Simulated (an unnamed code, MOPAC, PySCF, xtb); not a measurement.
Torsion C1–O2–Ge3–N4 in CH5GeNO (SMILES C[O][Ge][NH2]); at each angle all else is relaxed with GFN2-xTB, and the levels are single points there.
Geometry at 180° (charge 0, multiplicity 1):
```xyz
9

C     -1.71086    -0.07350     0.28714
O     -0.36775     0.19999     0.00275
Ge     1.11348     0.01286     1.03115
N      2.17246     0.62969    -0.29473
H     -2.29726     0.84328     0.17444
H     -1.85957    -0.45799     1.30102
H     -2.08641    -0.81562    -0.42371
H      3.17274     0.74363    -0.26150
H      1.81018     0.91143    -1.19337
```

```json
[
 {"level": "GFN-FF", "energy at 300° less that at 180° (meV)": "370.9", "minus MP2/CBS(cc-pVTZ, cc-pVQZ) + ΔCCSD(T)/cc-pVTZ": "87.2", "cost": "-"},
 {"level": "PM7", "energy at 300° less that at 180° (meV)": "-145.8", "minus MP2/CBS(cc-pVTZ, cc-pVQZ) + ΔCCSD(T)/cc-pVTZ": "-429.4", "cost": "-"},
 {"level": "GFN1-xTB", "energy at 300° less that at 180° (meV)": "125.3", "minus MP2/CBS(cc-pVTZ, cc-pVQZ) + ΔCCSD(T)/cc-pVTZ": "-158.3", "cost": "-"},
 {"level": "GFN2-xTB", "energy at 300° less that at 180° (meV)": "56.2", "minus MP2/CBS(cc-pVTZ, cc-pVQZ) + ΔCCSD(T)/cc-pVTZ": "-227.5", "cost": "-"},
 {"level": "HF/3-21G", "energy at 300° less that at 180° (meV)": "85.3", "minus MP2/CBS(cc-pVTZ, cc-pVQZ) + ΔCCSD(T)/cc-pVTZ": "-198.3", "cost": "-"},
 {"level": "HF/6-31G*", "energy at 300° less that at 180° (meV)": "275.3", "minus MP2/CBS(cc-pVTZ, cc-pVQZ) + ΔCCSD(T)/cc-pVTZ": "-8.3", "cost": "-"},
 {"level": "HF/cc-pVTZ", "energy at 300° less that at 180° (meV)": "232.2", "minus MP2/CBS(cc-pVTZ, cc-pVQZ) + ΔCCSD(T)/cc-pVTZ": "-51.4", "cost": "-"},
 {"level": "HF/cc-pVQZ", "energy at 300° less that at 180° (meV)": "226.8", "minus MP2/CBS(cc-pVTZ, cc-pVQZ) + ΔCCSD(T)/cc-pVTZ": "-56.8", "cost": "-"},
 {"level": "BLYP-D3(BJ)/def2-TZVPP", "energy at 300° less that at 180° (meV)": "279.0", "minus MP2/CBS(cc-pVTZ, cc-pVQZ) + ΔCCSD(T)/cc-pVTZ": "-4.6", "cost": "×1"},
 {"level": "BLYP-D4/def2-TZVPP", "energy at 300° less that at 180° (meV)": "278.4", "minus MP2/CBS(cc-pVTZ, cc-pVQZ) + ΔCCSD(T)/cc-pVTZ": "-5.3", "cost": "×1"},
 {"level": "r2SCAN/def2-TZVPP", "energy at 300° less that at 180° (meV)": "305.7", "minus MP2/CBS(cc-pVTZ, cc-pVQZ) + ΔCCSD(T)/cc-pVTZ": "22.0", "cost": "×2"},
 {"level": "r2SCAN-D4/def2-TZVPP", "energy at 300° less that at 180° (meV)": "305.0", "minus MP2/CBS(cc-pVTZ, cc-pVQZ) + ΔCCSD(T)/cc-pVTZ": "21.3", "cost": "×2"},
 {"level": "B3LYP/LANL2DZ", "energy at 300° less that at 180° (meV)": "130.5", "minus MP2/CBS(cc-pVTZ, cc-pVQZ) + ΔCCSD(T)/cc-pVTZ": "-153.1", "cost": "-"},
 {"level": "B3LYP-D3(BJ)/def2-TZVPP", "energy at 300° less that at 180° (meV)": "271.8", "minus MP2/CBS(cc-pVTZ, cc-pVQZ) + ΔCCSD(T)/cc-pVTZ": "-11.8", "cost": "×1"},
 {"level": "MP2/cc-pVTZ", "energy at 300° less that at 180° (meV)": "294.2", "minus MP2/CBS(cc-pVTZ, cc-pVQZ) + ΔCCSD(T)/cc-pVTZ": "10.5", "cost": "-"},
 {"level": "MP2/cc-pVQZ", "energy at 300° less that at 180° (meV)": "286.2", "minus MP2/CBS(cc-pVTZ, cc-pVQZ) + ΔCCSD(T)/cc-pVTZ": "2.6", "cost": "×2"},
 {"level": "MP2/CBS(cc-pVTZ, cc-pVQZ)", "energy at 300° less that at 180° (meV)": "284.4", "minus MP2/CBS(cc-pVTZ, cc-pVQZ) + ΔCCSD(T)/cc-pVTZ": "0.7", "cost": "-"},
 {"level": "SCS-MP2/cc-pVTZ", "energy at 300° less that at 180° (meV)": "289.9", "minus MP2/CBS(cc-pVTZ, cc-pVQZ) + ΔCCSD(T)/cc-pVTZ": "6.2", "cost": "-"},
 {"level": "CCSD/cc-pVDZ", "energy at 300° less that at 180° (meV)": "320.0", "minus MP2/CBS(cc-pVTZ, cc-pVQZ) + ΔCCSD(T)/cc-pVTZ": "36.3", "cost": "-"},
 {"level": "MP2/CBS(cc-pVTZ, cc-pVQZ) + ΔCCSD(T)/cc-pVTZ", "energy at 300° less that at 180° (meV)": "283.7", "minus MP2/CBS(cc-pVTZ, cc-pVQZ) + ΔCCSD(T)/cc-pVTZ": "0.0", "cost": "×60"}
]
```

 The comparison column counts from a level with limits of its own.

The rows run from -145.8 (PM7) to 370.9 meV (GFN-FF). From cc-pVTZ to cc-pVQZ MP2 changes by -7.9. The dispersion term adds -0.7 in r2SCAN-D4.

On the grid 0° to 330°, 300° is the highest and 180° the lowest point at MP2/CBS(cc-pVTZ, cc-pVQZ) + ΔCCSD(T)/cc-pVTZ.

Correlated levels freeze the cores. Filled d and f shells under p-block atoms count as core. CBS(a, b) extrapolates the correlation energy as X⁻³ and adds the Hartree–Fock energy of set b. Rows in 3-21G, 6-31G*, LANL2DZ carry no dispersion term and start afresh at each structure (6-31G* with six Cartesian d functions); the Pople sets are all-electron and without relativity. LANL2DZ brings its own core potentials from Na on. The state reached by PM7 isn't checked; PM7 holds dispersion and hydrogen-bond terms.

Programs: the unnamed code with Gaussian orbitals; MOPAC for PM7 (differences of heats of formation); PySCF for 3-21G rows, 6-31G* rows, LANL2DZ rows, the dispersion terms; xtb for the GFN methods.

Costs are rough ratios of core time to PBE/def2-TZVPP (about 9 s over the structures, on one shared machine); a dash marks a level with no comparable run of its own.
